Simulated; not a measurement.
Species: the astatine ion At58+. Configuration: [Ar] 3d9. Method: Dirac Kohn-Sham, LB94 model potential, spin-unpolarised, spherical densities, finite nucleus; open shells fill j = l - 1/2 first; Fermi nuclear charge, rms radius 5.5391 fm; computed with a radial shooting solver on a logarithmic mesh with Libxc functionals. Some entries of the table are withheld. Estimate them.

orbital,occ.,eigenvalue (eV),<1/r> (bohr^-1),<r^2> (bohr^2)
1s1/2,2,(1),107.3,0.0003244
2s1/2,2,-20956.48,26.79,(2)
2p1/2,2,-20333.86,26.78,0.003355
2p3/2,4,-17696.99,20.91,0.004512
3s1/2,2,-7580.601,10.04,0.02990
3p1/2,2,(3),(4),0.02687
3p3/2,4,(5),(6),0.03237
3d3/2,4,-6241.784,8.321,(7)
3d5/2,5,-6106.312,7.985,(8)

Answer. 
(1) 1s1/2 eigenvalue (eV): -99612.46
(2) 2s1/2 <r^2> (bohr^2): 0.004809
(3) 3p1/2 eigenvalue (eV): -7304.896
(4) 3p1/2 <1/r> (bohr^-1): 9.972
(5) 3p3/2 eigenvalue (eV): -6678.267
(6) 3p3/2 <1/r> (bohr^-1): 8.426
(7) 3d3/2 <r^2> (bohr^2): 0.02417
(8) 3d5/2 <r^2> (bohr^2): 0.02563

Cost: the run behind this took 0.12 s (wall time) on one thread (processor not recorded).
